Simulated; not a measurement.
## Abstraction of F: C3H4BF + C3H5 → C3H4B + C3H5F

Species: C3H4BF `C#CB(C)F`, singlet; C3H5 `[CH2]C=C`, doublet; C3H4B `C#C[B]C`, doublet; C3H5F (allyl fluoride) `C=CCF`, singlet. A radical takes F: the energy is the difference in strength between the B–F bond broken and the C–F bond made.

Shapes, held fixed at every level: PBE0-D4/def2-TZVP. Flexible molecules stand in one conformer, not always the lowest. Programs: an electronic-structure code. Electronic energies: no zero-point or thermal term.

Task: Estimate ΔE of this reaction.

Result: B2PLYP/def2-TZVPP gives ΔE = +278.3 kJ/mol; the levels span +258.9 to +280.3. The median of the levels is +275.5. No measured value is set beside it here. Spin contamination: C3H5 (⟨S²⟩ up to 0.95), C3H4B (⟨S²⟩ up to 0.91). Open shells run unrestricted unless RO is named. Core time is wall time times threads, on shared x86 and Arm servers, and rough.

```csv
level,kind,ΔE (kJ/mol),core time (sum over the molecules)
PBE-D4/def2-TZVPP,GGA,+258.9,19 s
r2SCAN-D4/def2-TZVPP,meta-GGA,+275.5,37 s
B3LYP-D4/def2-TZVPP,global hybrid,+274.6,27 s
PBE0-D4/def2-TZVPP,global hybrid,+269.1,20 s
wB97M-V/def2-TZVPP,range-separated hybrid,+280.3,2 min
wB97X-V/def2-TZVPP,range-separated hybrid,+276.6,90 s
B2PLYP/def2-TZVPP,double hybrid,+278.3,58 s
```

Time and hardware: 32 timed runs behind this (inputs of 8 to 9 atoms) needed 1.5 s to 3.9 min of wall time each (median 4.1 s), on 1 to 2 threads of AMD EPYC 7R13 or AMD EPYC 9R45 (Zen 5), where recorded. Some hosts were shared, so the times are rough. The program was a development build.
